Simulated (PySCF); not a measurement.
Cards and structures have been mixed up. Pair them.

Structures:
1. `[BH3-][NH2+][BH2-][NH2+][BH2-][NH3+]`
2. `Oc1cccnc1`
3. `C1[C@H](C)c2ccccc2C=1`
4. `F[SiH2]O[SiH2][SiH3]`
5. `CC#[N+][BH2-]Cl`

Card P (geometry PBE0-D3(BJ)/def2-SVP):
* Rotational constants A, B, C: 13.232, 1.558, 1.423 GHz
* Static isotropic polarisability (PBE0/def2-SVPD): 65.9 au
* 13C chemical shifts (computed TMS as zero) by class (GIAO PBE0/pcSseg-1): 119.3 (1 C), 2.0 (1 C) ppm
* Dipole moment (PBE0/def2-SVPD): 8.66 D
* Vertical ionisation energy (ΔSCF PBE0/def2-SVPD): 9.27 eV
* Lowest triplet excitation (Tamm–Dancoff) (TDA PBE0/def2-SVPD): 4.59 eV

Card Q (geometry PBE0-D3(BJ)/def2-SVP):
* Rotational constants A, B, C: 3.391, 1.554, 1.113 GHz
* Static isotropic polarisability (PBE0/def2-SVPD): 85.4 au
* Lowest singlet excitation (TDDFT PBE0/def2-SVPD): 6.38 eV (194 nm, f = 0.018)
* Strongest line among the 6 lowest singlet transitions (TDDFT PBE0/def2-SVPD): S5 at 7.52 eV (165 nm, f = 0.126)
* HOMO energy (PBE0/def2-SVPD): -8.12 eV
* Dipole moment (PBE0/def2-SVPD): 0.93 D
* Point group: C1

Card R (geometry PBE0-D3(BJ)/def2-SVP):
- Rotational constants A, B, C: 2.595, 1.248, 0.885 GHz
- Static isotropic polarisability (CAM-B3LYP/def2-SVPD): 113.5 au
- Dipole moment (CAM-B3LYP/def2-SVPD): 0.72 D
- Strongest line among the 10 lowest singlet transitions (TDDFT CAM-B3LYP/def2-SVPD): S4 at 6.39 eV (194 nm, f = 0.255)
- Lowest triplet excitation (Tamm–Dancoff) (TDA CAM-B3LYP/def2-SVPD): 3.28 eV
- Vertical ionisation energy (ΔSCF CAM-B3LYP/def2-SVPD): 8.06 eV

Card S (geometry PBE0-D3(BJ)/def2-SVP):
- Rotational constants A, B, C: 4.281, 2.312, 1.821 GHz
- Static isotropic polarisability (CAM-B3LYP/def2-SVPD): 80.0 au
- Dipole moment (CAM-B3LYP/def2-SVPD): 1.48 D
- Vertical ionisation energy (ΔSCF CAM-B3LYP/def2-SVPD): 10.12 eV
- Lowest triplet excitation (Tamm–Dancoff) (TDA CAM-B3LYP/def2-SVPD): 6.98 eV
- Point group: C1
- Strongest line among the 10 lowest singlet transitions (TDDFT CAM-B3LYP/def2-SVPD): S3 at 7.55 eV (164 nm, f = 0.046)

Card T (geometry PBE0-D3(BJ)/def2-SVP):
* Rotational constants A, B, C: 5.851, 2.704, 1.849 GHz
* Static isotropic polarisability (CAM-B3LYP/def2-SVPD): 67.3 au
* Dipole moment (CAM-B3LYP/def2-SVPD): 1.28 D
* 13C chemical shifts (computed TMS as zero) by class (GIAO PBE0/pcSseg-1): 157.4 (1 C), 147.0 (1 C), 139.7 (1 C), 129.3 (1 C), 125.5 (1 C) ppm
* Strongest line among the 10 lowest singlet transitions (TDDFT CAM-B3LYP/def2-SVPD): S7 at 7.16 eV (173 nm, f = 0.434)
* Lowest triplet excitation (Tamm–Dancoff) (TDA CAM-B3LYP/def2-SVPD): 4.03 eV

Species are written as SMILES; each is one conformer at its optimised geometry, gas phase, non-relativistic unless stated. Electronic properties by PySCF. NMR classes are plain means over equivalent atoms (diastereotopic ones count apart unless rotation or inversion swaps them), as if these changed places fast.

Q: Which card belongs to which structure?

A: P = 5, Q = 4, R = 3, S = 1, T = 2. What ties each card to its structure:
- 1 (card S), B3H14N3, monoisotopic mass 89.1 u, 6 heavy atoms: an asymmetric top with C = 1.821 GHz; polarisability 80.0 au for 50 electrons; dipole 1.48 D.
- 2 (card T), C5H5NO, monoisotopic mass 95.0 u, 7 heavy atoms: 5 C in 5 classes; the least shielded carbon (157.4 ppm) is an aromatic carbon bearing oxygen; an asymmetric top with C = 1.849 GHz, the highest such constant on the cards; polarisability 67.3 au for 50 electrons; dipole 1.28 D.
- 3 (card R), C10H10, monoisotopic mass 130.1 u, 10 heavy atoms: an asymmetric top with C = 0.885 GHz, the lowest such constant on the cards; polarisability 113.5 au for 70 electrons; dipole 0.72 D.
- 4 (card Q), FH7OSi3, monoisotopic mass 126.0 u, 5 heavy atoms: an asymmetric top with C = 1.113 GHz; polarisability 85.4 au for 66 electrons; dipole 0.93 D.
- 5 (card P), C2H5BClN, monoisotopic mass 89.0 u, 5 heavy atoms: 2 C in 2 classes; the least shielded carbon (119.3 ppm) is a triply bonded carbon; an asymmetric top with C = 1.423 GHz; polarisability 65.9 au for 46 electrons; dipole 8.66 D.

Wall time of the runs: PBE0/pcSseg-1 NMR shielding (2 runs, 10 to 12 atoms), 8 to 13 s each; TDDFT PBE0/def2-SVPD (2 runs, 10 to 12 atoms), 29 to 49 s each; PBE0-D3(BJ)/def2-SVP geometry optimisation (5 runs, 10 to 20 atoms), 14 s to 2.4 min each; TDDFT CAM-B3LYP/def2-SVPD (3 runs, 12 to 20 atoms), 80 s to 6.7 min each. They ran on one thread of Arm Neoverse V1 (where recorded). The times give a sense of scale, and aren't a controlled comparison. Some hosts were shared, so the times are rough.
